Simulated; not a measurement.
Pa2+, configuration [Rn] 5f2 6d1.

All-electron calculation, Dirac Kohn-Sham, BLYP, spin-unpolarised, spherical densities, finite nucleus; open shells are shared between the two j in proportion to 2j + 1; Fermi nuclear charge, rms radius 5.6995 fm. Program: a radial shooting solver on a logarithmic mesh with Libxc functionals.

Energy parts (hartree):
total: -27286.9895
kinetic: 33182.0943
electron-nucleus: -70159.8064
Hartree: 10160.5616
exchange-correlation: -469.8390

Orbitals (lengths in bohr, moments of r in powers of bohr; <r^-3> diverges for s and p1/2; r(90%) holds 90 % of the orbital's charge):
orbital      occ.  eigenvalue (hartree)  <r^-3>      <r^2>  r(90%)  small-component weight
1s1/2           2             -4139.847       -  0.0002703  0.0257                1.24e-01
2s1/2           2             -770.3986       -   0.003988  0.0909                2.92e-02
2p1/2           2             -743.3723       -   0.002751  0.0788                2.94e-02
2p3/2           4             -610.1240   33960   0.003917  0.0922                2.49e-02
3s1/2           2             -194.0544       -    0.02579   0.221                1.00e-02
3p1/2           2             -181.6039       -    0.02317   0.213                9.97e-03
3p3/2           4             -150.9959    8383    0.02931   0.238                8.66e-03
3d3/2           4             -130.9163    1490    0.02203   0.213                8.56e-03
3d5/2           6             -124.6680    1154    0.02367   0.220                8.23e-03
4s1/2           2             -49.39421       -     0.1200   0.467                3.61e-03
4p1/2           2             -43.77286       -     0.1198   0.470                3.51e-03
4p3/2           4             -35.83829    2196     0.1477   0.521                3.01e-03
4d3/2           4             -26.78543   364.9     0.1477   0.531                2.80e-03
4d5/2           6             -25.32144   275.1     0.1566   0.546                2.68e-03
4f5/2           6             -13.43437   67.25     0.1518   0.559                2.34e-03
4f7/2           8             -13.05702   63.03     0.1563   0.567                2.29e-03
5s1/2           2             -11.22639       -     0.5215   0.965                1.14e-03
5p1/2           2              -9.06015       -     0.5686    1.01                1.05e-03
5p3/2           4              -7.21163   509.4     0.7022    1.13                8.82e-04
5d3/2           4              -4.02963   69.15     0.9032    1.30                6.92e-04
5d5/2           6              -3.75714   51.41     0.9621    1.34                6.55e-04
6s1/2           2              -2.13248       -      2.551    2.15                2.76e-04
6p1/2           2              -1.51171       -      3.210    2.43                2.20e-04
6p3/2           4              -1.20874   80.50      4.139    2.77                1.71e-04
5f5/2    0.857143              -0.55763   5.029      2.904    2.50                2.67e-04
5f7/2     1.14286              -0.53115   4.566      3.088    2.59                2.54e-04
6d3/2         0.4              -0.52574   5.943      8.803    4.15                7.88e-05
6d5/2         0.6              -0.50277   4.312      9.484    4.30                7.29e-05

The highest occupied level is 6d5/2 at -13.681 eV. Summed over all electrons, <r^2> = 62.92 bohr^2, which gives a Langevin (diamagnetic) susceptibility term of -49.8 x 10^-6 cm^3/mol. The electron density at the nucleus is 5.725e+06 e/bohr^3. For comparison, the ionisation energy in NIST's Atomic Spectra Database is 18.6 eV (semi-empirical). In exact Kohn-Sham theory the highest level is minus the ionisation energy, but local and semilocal functionals leave it too shallow, through self-interaction and a potential that decays too fast; potentials with the right tail come closer.

Beside tabulated values, note that spin-unpolarised runs miss the spin-polarisation part of the exchange energy of open shells.

Run time: the calculation behind this took 0.22 s of wall time on one thread (processor not recorded).
